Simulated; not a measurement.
Values are calculated unless marked as measured or tabulated.
Removal energies from neutral dubnium, [Rn] 5f14 6d3 7s2, by Delta-SCF beside the eigenvalue of the level emptied. Level of theory: scalar-relativistic Kohn-Sham, r2SCAN, spin-polarised, spherical densities, finite nucleus; meta-GGA in the generalised Kohn-Sham scheme; Fermi nuclear charge, rms radius of each element as measured or else 0.836 A^(1/3) + 0.57 fm (a radial shooting solver on a logarithmic mesh with Libxc functionals). Open shells are filled with parallel spins first.

| removed from | final configuration | Delta-SCF (eV) | -eigenvalue (eV) |
|---|---|---|---|
| 6d | [Rn] 5f14 6d2 7s2 | 7.342 | 3.619 |
| 7s | [Rn] 5f14 6d3 7s1 | 7.877 | 5.506 |
| 5f | [Rn] 5f13 6d3 7s2 | 30.450 | 23.535 |
| 6p | [Hg] 5f14 6p5 6d3 7s2 | 41.579 | 36.907 |

Cost: 5 timed runs behind this needed 0.31 to 3.4 s of wall time each (median 0.33 s), on one thread (processor not recorded).
